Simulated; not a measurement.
Results of a calculation; reference values are marked as such.
Species: Mo4+. Configuration: [Kr] 4d1.5 5p0.5 (fractional occupations, a model configuration). Code: a radial shooting solver on a logarithmic mesh with Libxc functionals. Model: scalar-relativistic Kohn-Sham, PW91, spin-polarised, spherical densities, finite nucleus; open shells are filled with parallel spins first (spin-orbit coupling, left out, can overturn this in heavy ions); Fermi nuclear charge, rms radius 4.4091 fm.

Unscreened Slater integrals over Kohn-Sham orbitals (cm^-1). They are taken over the spin-up orbitals.

integral,value
"F0(5p,5p)",70058
"F2(5p,5p)",37993
"F0(5p,4d)",84565
"F2(5p,4d)",29711
"G1(5p,4d)",11841
"G3(5p,4d)",10732
"F0(5p,4p)",87648
"F2(5p,4p)",24711
"G0(5p,4p)",5432.9
"G2(5p,4p)",7196.0
"F0(5p,4s)",88716
"G1(5p,4s)",7830.8
"F0(4d,4d)",132490
"F2(4d,4d)",67975
"F4(4d,4d)",45004
"F0(4d,4p)",146340
"F2(4d,4p)",73505
"G1(4d,4p)",92102
"G3(4d,4p)",56720
"F0(4d,4s)",151020
"G2(4d,4s)",67333
"F0(4p,4p)",166210
"F2(4p,4p)",87945
"F0(4p,4s)",173430
"G1(4p,4s)",118110
"F0(4s,4s)",181860

Derived for the open shells (J is the average intra-shell exchange parameter used in DFT+U). 4d: Racah B = F2/49 - 5 F4/441 = 877.0 cm^-1, C = 35 F4/441 = 3572 cm^-1, C/B = 4.07, F4/F2 = 0.662, J = (F2 + F4)/14 = 8070 cm^-1. 5p: J = F2/5 = 7599 cm^-1.

Time and hardware: the calculation behind this took 0.21 s (wall time) on one thread of Arm Neoverse V2. The host was shared, so the time is rough.
